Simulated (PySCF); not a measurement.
Si(GeH3)(H)2(OH) (GeH₆OSi), SMILES O[SiH2][GeH3]. Atoms are numbered in the order given.

```xyz
9

Si    -1.3043    -0.2455    -0.0983
O     -1.8081     1.1102    -0.9420
Ge     1.0382    -0.1637     0.2553
H     -1.9893    -0.3659     1.2261
H     -1.6713    -1.4172    -0.9356
H     -1.5735     1.9651    -0.5674
H      1.4115     1.1371     0.9924
H      1.7994    -0.1772    -1.0806
H      1.5255    -1.3480     1.1075
```
Charge 0, spin multiplicity 1.

Geometry optimised at ωB97X-D3(BJ)/def2-SVP. Other conformers were not sampled.

Computed with PySCF with PBE/def2-TZVPD.

ESP charges are fitted to the potential on shells at 1.4 to 2.0 van der Waals radii. Atomic charges (e):

| atom | meta-Löwdin | ESP fit | IAO |
|---|---|---|---|
| Si1 | 0.64 | 0.44 | 0.73 |
| O2 | -0.72 | -0.59 | -0.78 |
| Ge3 | 0.02 | -0.10 | 0.09 |
| H4 | -0.11 | ? | -0.14 |
| H5 | -0.08 | ? | -0.11 |
| H6 | 0.35 | ? | 0.37 |
| H7 | -0.04 | ? | -0.06 |
| H8 | -0.03 | ? | -0.05 |
| H9 | -0.03 | ? | -0.05 |

Q: What belongs in the gaps? (An estimate is asked for; the answer gives what the named calculation found.)

A: 
- H4, ESP fit: -0.10
- H5, ESP fit: -0.05
- H6, ESP fit: 0.40
- H7, ESP fit: -0.01
- H8, ESP fit: 0.01
- H9, ESP fit: 0.00
